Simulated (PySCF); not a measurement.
One entry of a table of gas-phase calculations, keyed by method. Lists by class give the value and the number of equivalent atoms.

```json
{
 "name": "phenyldichloroborane",
 "formula": "C6H5BCl2",
 "smiles": "ClB(Cl)c1ccccc1",
 "inchi": "InChI=1S/C6H5BCl2/c8-7(9)6-4-2-1-3-5-6/h1-5H",
 "charge": 0,
 "multiplicity": 1,
 "geometry_level": "PBE0-D3(BJ)/def2-SVP",
 "atoms_angstrom": [
  ["Cl", 4.639, 1.142, -1.653],
  ["B", 3.814, 0.552, -0.217],
  ["Cl", 4.818, -0.066, 1.087],
  ["C", 2.271, 0.579, -0.106],
  ["C", 1.621, 0.122, 1.056],
  ["C", 0.234, 0.147, 1.158],
  ["C", -0.532, 0.631, 0.097],
  ["C", 0.091, 1.088, -1.065],
  ["C", 1.478, 1.062, -1.163],
  ["H", 2.22, -0.257, 1.887],
  ["H", -0.254, -0.21, 2.068],
  ["H", -1.622, 0.651, 0.176],
  ["H", -0.509, 1.466, -1.896],
  ["H", 1.965, 1.421, -2.073]
 ],
 "electronic_structure_code": "PySCF",
 "results": {
  "PBE0-D3(BJ)/def2-SVP geometry optimisation, gas phase": {
   "point_group": "C2v",
   "rotational_constants_GHz": [2.054, 0.769, 0.56]
  },
  "PBE0/def2-SVPD ground state, ΔSCF and vertical TDDFT (core frozen in the response)": {
   "dipole_D": 2.59,
   "homo_eV": -7.76,
   "lumo_eV": -2.21,
   "S1_eV": 4.59,
   "strongest_line_of_10_singlets_eV": 6.62,
   "T1_tda_eV": 3.58,
   "polarisability_au": 111.3,
   "vertical_ip_eV": 9.55,
   "vertical_ea_eV": 0.66,
   "r2_bohr2_about_centre_of_nuclear_charge": 1833.9,
   "singlets_eV_and_f": [
    [4.59, 0.018],
    [5.03, 0.343],
    [5.39, 0.0],
    [5.59, 0.0],
    [6.24, 0.001],
    [6.38, 0.152],
    [6.41, 0.0],
    [6.62, 0.424],
    [6.67, 0.002],
    [7.04, 0.0]
   ],
   "triplets_tda_eV": [3.58, 3.83, 4.54, 5.24]
  },
  "PBE0/pcSseg-1 ground state and GIAO shieldings, non-relativistic": {
   "shift_vs_computed_TMS_C_by_class_ppm": [
    [143.9, 2],
    [141.7, 1],
    [137.0, 1],
    [133.3, 2]
   ],
   "shift_vs_computed_TMS_H_by_class_ppm": [
    [8.41, 2],
    [7.74, 1],
    [7.61, 2]
   ],
   "shielding_other_nuclei_by_class_ppm": [
    ["B", 44.0, 1],
    ["Cl", 722.0, 2]
   ],
   "charges_hirshfeld_e_by_atom": [-0.06, 0.16, -0.06, -0.1, -0.03, -0.04, -0.03, -0.04, -0.03, 0.04, 0.05, 0.06, 0.05, 0.04]
  }
 }
}
```

The principal polarisabilities are 65.6, 118.9 and 149.3 au; their mean is the isotropic value. The polarisability is 16.49 Å³ as a volume (1 au = 0.148185 Å³), or 1.39 au for each of the 80 electrons.

Conformer computed: `[Cl:1][B:2]([Cl:3])[c:4]1[cH:5][cH:6][cH:7][cH:8][cH:9]1`: Cl1–B2–C4–C5 -179°.

Wall times with 14 atoms in the input: PBE0/pcSseg-1 NMR shielding, 32 s; PBE0-D3(BJ)/def2-SVP geometry optimisation, 98 s; TDDFT PBE0/def2-SVPD, 2.9 min. They ran on one thread (processor not recorded). Each time covers all that its run computed.
